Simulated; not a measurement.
Trend from Sc+ to Lr+: ionisation energy by Delta-SCF between NIST ground configurations, and size. Method: Dirac Kohn-Sham, BLYP, spin-unpolarised, spherical densities, point nucleus; open shells fill j = l - 1/2 first; computed with a radial shooting solver on a logarithmic mesh with Libxc functionals.

species  configuration  configuration of the ion  IE (eV)  NIST (eV)       kind   -e(HOMO) (eV)  r at 0.001 e/bohr^3 (bohr)
Sc+       [Ar] 3d1 4s1                  [Ar] 3d1   12.904     12.800       exp.   9.750 (4s1/2)                        4.26
Lu+      [Xe] 4f14 6s2             [Xe] 4f14 6s1   14.288      14.13  semi-emp.  10.979 (6s1/2)                        4.62
Lr+      [Rn] 5f14 7s2             [Rn] 5f14 7s1   14.865      14.54     theory  11.445 (7s1/2)                        4.56

Reference values: NIST Atomic Spectra Database (exp. = measured, semi-emp. = semi-empirical, theory = theoretical value adopted there). Spin polarisation and multiplet splitting are left out, so open shells lie too high by an amount that depends on their filling.

Beside tabulated values, note that spin-unpolarised runs miss the spin-polarisation part of the exchange energy of open shells.

Cost: 6 timed runs behind this took 0.11 to 0.29 s of wall time each (median 0.24 s), on one thread (processor not recorded).
